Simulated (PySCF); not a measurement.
Calculation: B3LYP-D3(BJ)/def2-TZVP // TPSS-D3(BJ)/def2-SVP (PySCF). Gas-phase values, no solvent. B3LYP has the VWN-RPA correlation part, as in Gaussian. 

Reference species: [Cu(CO)(CH3)] (neutral, multiplicity 1).

```
Property                                                        Result
------------------------------------------------------------  --------
LUMO                                                          -2.51 eV
mean distance from the central atom to its bonded neighbours   1.875 Å
```

Changed species: [Cu(NH3)(F)] (L = NH3, X = F; the reference has L = CO, X = CH3).

Problem. Give the shifts of the LUMO and mean distance from the central atom to its bonded neighbours.

Solution. the LUMO rises by 1.37 eV, to -1.14 eV; the mean distance from the central atom to its bonded neighbours drops by 0.045 Å, to 1.830 Å.
